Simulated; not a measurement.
Species: At2+. Configuration: [Hg] 6p3 (the NIST ground configuration). Calculated with a radial shooting solver on a logarithmic mesh with Libxc functionals: Dirac Kohn-Sham, XLYP, spin-unpolarised, spherical densities, point nucleus; open shells fill j = l - 1/2 first.

X-ray form factor f0, the Fourier transform of the density (f0(0) = 83):

sin(theta)/lambda (1/angstrom)  f0 (electrons)
0.05                                    82.036
0.1                                     79.413
0.15                                    75.758
0.2                                     71.702
0.25                                    67.660
0.3                                     63.825
0.4                                     56.935
0.5                                     51.023
0.6                                     45.975
0.8                                     37.978
1                                       31.859
1.25                                    25.824
1.5                                     21.278
2                                       15.944

Time and hardware: the calculation behind this took 0.28 s of wall time on one thread (processor not recorded).
